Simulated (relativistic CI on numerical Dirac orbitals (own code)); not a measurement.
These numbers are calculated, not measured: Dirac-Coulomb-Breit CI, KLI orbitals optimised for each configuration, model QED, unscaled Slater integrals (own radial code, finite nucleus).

The strongest absorption lines from the ground level of an ion, among the configurations computed and to levels below about 101 eV (vacuum wavelength in nm, gf): 12.717 (0.22), 12.753 (0.72), 12.771 (0.7), 12.843 (0.41), 12.845 (0.16), 12.941 (0.15), 12.998 (0.26), 13.280 (0.26).

Which ion is it?
A. Ra XVII
B. Ra XIII
C. Rn XIII
D. Ra XV

D. Ra XV has 74 electrons and the ground level 5s2 5p6 5d6 5D_4; the strongest line goes to 5s2 5p6 5d5 5f 5I°_4. The pattern of lines fixes the number of electrons, and along that sequence the line energies rise steadily with the charge (about as its square where n changes within one kind of shell, about linearly where n is kept but much faster in heavy ions where fine structure, which grows about as Z⁴, sets the gap, and irregularly where shells cross), which fixes Z. Configurations outside the model, such as inner-shell arrays, can give stronger lines. At this charge energies of transitions that change n are usually good to better than 1 %, and those within a shell (Δn = 0) to a few per cent. Terms inside the open d or f shell come out 10 to 20 % too wide with unscaled integrals. Levels and lines within the n = 5 or 6 shells can be off by up to 10 % or somewhat more, and those that change n by about 2 %, since core polarisation is missing.

LS names give the leading component of a level, which can be under half, so a name can repeat, a term be missing and a line seem to break the LS rules.

The calculation behind this needed 2.3 s on one thread (processor not recorded).
